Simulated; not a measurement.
A set of 12 reactions (ligand exchange), with CCSD(T)/CBS values in kJ/mol:

```csv
reaction,ΔE
`CB[SiH2]N` + `O=C(O)O` → `CBOC(=O)O` + `N[SiH3]`,-141.4
`OBOCF` + H–F → `OBF` + `OCF`,-18.8
`C#CN[SiH3]` + `[OH][Al]([OH])[Br]` → `[OH][Al]([Br])[O][SiH3]` + `C#CN`,-56.9
`C[S][Al]([CH3])[Cl]` + H₂S → `[CH3][Al]([SH])[Cl]` + CH₃SH,-4.6
`C=C=C=[N][AlH2]` + `OC[SiH](F)F` → `F[SiH](F)C[O][AlH2]` + `C=C=C=N`,-27.6
`[CH3][In]([F])[C]#N` + HCl → `[CH3][In]([Cl])[C]#N` + H–F,-57.7
`C[CH2][Al]([OH])[Cl]` + H–F → `[OH][Al]([F])[Cl]` + `CC`,-181.5
`[SiH3][SiH2][GeH3]` + CH₃OH → `C[O][GeH3]` + `[SiH3][SiH3]`,3.2
`FC[SiH](F)Cl` + H₂S → `FC[SiH](S)Cl` + H–F,79.3
`C[N](C)[Ti]([F])([Cl])[SeH]` + H–F → `[F][Ti]([F])([Cl])[SeH]` + `CNC`,-37.0
`C[S][Al]([CH3])[Cl]` + HCl → `[CH3][Al]([Cl])[Cl]` + CH₃SH,-51.9
`COB(S)Cl` + HCl → `COB(Cl)Cl` + H₂S,-13.3
```

Gas-phase electronic energies from the program, PBE0-D4/def2-TZVP geometries. CBS: MP2 limit from def2 TZ/QZ plus the TZ coupled-cluster correction, frozen cores. This one scheme is used for every species. DFT in def2-TZVPP. def2 core potentials past Kr. For Br, Ge, In, Se, Ti outer-core shells are correlated without core-valence functions, which leaves a few kJ/mol of doubt a bond. Scalar relativity is left out up to krypton. Each species was taken in one conformer, which may not be the lowest.

(1) Give the mean, mean absolute and largest difference (level minus CCSD(T)/CBS, kJ/mol) for: PBE-D4, PBE0-D4, B2PLYP, r2SCAN, PBE0, HF/def2-TZVPP, SCS-MP2/def2-TZVPP, CCSD/def2-TZVPP, HF/def2-QZVPP, MP2/def2-QZVPP, SCS-MP2/def2-QZVPP, HF/CBS(def2), MP2/CBS(def2), CCSD/CBS(def2). (Best estimate.)

The largest T1 diagnostic in the set is 0.024, for `[F][Ti]([F])([Cl])[SeH]` (customary mark 0.02).

CCSD(T)/CBS is a level of theory with its own doubt, and the functionals carry their triple-zeta basis error, so these figures describe this set and don't rank the functionals.

Results:

(1) The calculation gave: 
| level | mean | mean absolute | largest |
| --- | --- | --- | --- |
| PBE-D4 | 2.2 | 9.1 | -26.2 |
| PBE0-D4 | 0.5 | 6.7 | -22.4 |
| B2PLYP | -3.9 | 7.4 | -25.1 |
| r2SCAN | -2.7 | 6.7 | -36.0 |
| PBE0 | -1.3 | 7.0 | -34.3 |
| HF/def2-TZVPP | -12.5 | 17.6 | -54.5 |
| SCS-MP2/def2-TZVPP | -2.8 | 4.5 | -14.3 |
| CCSD/def2-TZVPP | -3.0 | 4.5 | -16.8 |
| HF/def2-QZVPP | -12.9 | 18.2 | -56.4 |
| MP2/def2-QZVPP | 0.1 | 3.5 | 12.9 |
| SCS-MP2/def2-QZVPP | -2.3 | 3.8 | -12.3 |
| HF/CBS(def2) | -13.0 | 18.3 | -56.7 |
| MP2/CBS(def2) | 0.8 | 3.9 | 16.6 |
| CCSD/CBS(def2) | -1.8 | 2.5 | -9.7 |

Wall times of runs on species here (2 to 14 atoms): PBE-D4/def2-TZVPP single point (38 runs), 0.2 to 15 s each on 2 to 4 threads, plus one NVIDIA H100 GPU for one of the runs; MP2/def2-QZVPP single point (25 runs), 4.3 to 28 s each on 2 to 4 threads, plus one NVIDIA H100 GPU for one of the runs; CCSD(T)/def2-QZVPP single point (13 runs), 0.75 s to 4.8 min each on 2 to 4 threads, plus one NVIDIA H100 GPU for 4 of the runs; PBE0-D4/def2-TZVP vibrational analysis (31 runs), 1.2 s to 4.8 min each on 2 to 4 threads, plus one NVIDIA H100 GPU for one of the runs. They ran on various AMD EPYC, Arm Neoverse and Intel Xeon processors (where recorded). Some hosts and some GPUs were shared with other jobs. The program was a development build.
